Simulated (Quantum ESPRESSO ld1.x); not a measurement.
The numbers below are computed, except where a source is named.
All-electron atom: neutral californium in [Rn] 5f10 7s2 (the NIST ground configuration).

Code: ld1.x of Quantum ESPRESSO 7.5. Model: Dirac Kohn-Sham, LDA (Slater exchange, VWN5 correlation), spin-unpolarised, spherical densities, point nucleus; open shells are shared between the two j in proportion to 2j + 1; speed of light set to 1370.36 atomic units (10 times the physical value, a model run).

Energy parts (hartree):
part                     energy
total                 -29835.66
kinetic                29876.77
electron-nucleus      -70856.93
Hartree                11617.29
exchange-correlation    -472.78

Orbitals (lengths in bohr, moments of r in powers of bohr; r(max) is where P^2 peaks):
orbital     occ.  eigenvalue (hartree)   r(max)      <r>   <1/r>  small-component weight
1s1/2          2              -4212.65  0.01022  0.01540   97.64                1.26e-03
2s1/2          2              -740.574  0.05525  0.06430   23.23                2.86e-04
2p1/2          2              -718.221  0.04268  0.05415   23.29                2.88e-04
2p3/2          4              -716.902  0.04276  0.05425   23.23                2.87e-04
3s1/2          2              -190.379   0.1488   0.1594   9.193                1.01e-04
3p1/2          2              -179.258   0.1392   0.1509   9.165                1.00e-04
3p3/2          4              -178.956   0.1393   0.1510   9.149                1.00e-04
3d3/2          4              -158.138   0.1082   0.1305   9.109                9.95e-05
3d5/2          6              -158.053   0.1083   0.1305   9.104                9.95e-05
4s1/2          2              -49.4343   0.3220   0.3365   4.213                3.69e-05
4p1/2          2              -44.1820   0.3180   0.3347   4.142                3.60e-05
4p3/2          4              -44.1017   0.3183   0.3350   4.136                3.60e-05
4d3/2          4              -34.2696   0.3047   0.3288   3.997                3.41e-05
4d5/2          6              -34.2488   0.3048   0.3289   3.995                3.40e-05
4f5/2          6              -20.5252   0.2550   0.3111   3.782                3.09e-05
4f7/2          8              -20.5189   0.2550   0.3111   3.782                3.09e-05
5s1/2          2              -10.6978   0.6502   0.6821   1.999                1.24e-05
5p1/2          2              -8.57810   0.6666   0.7072   1.910                1.15e-05
5p3/2          4              -8.55776   0.6672   0.7079   1.908                1.15e-05
5d3/2          4              -4.80902   0.7072   0.7757   1.708                9.48e-06
5d5/2          6              -4.80458   0.7074   0.7760   1.707                9.47e-06
6s1/2          2              -1.40421    1.403    1.560  0.8264                2.63e-06
6p1/2          2              -0.83301    1.542    1.772  0.7223                2.00e-06
6p3/2          4              -0.83014    1.544    1.775  0.7213                2.00e-06
5f5/2    4.28571              -0.44922   0.8360    1.088   1.222                5.17e-06
5f7/2    5.71429              -0.44851   0.8362    1.088   1.222                5.17e-06
7s1/2          2              -0.12585    3.928    4.607  0.2678                2.63e-07

The highest occupied level is 7s1/2 at -3.424 eV. The density falls to 0.001 e/bohr^3 at r = 5.41 bohr.

The calculation behind this needed 0.86 s on one thread (processor not recorded).
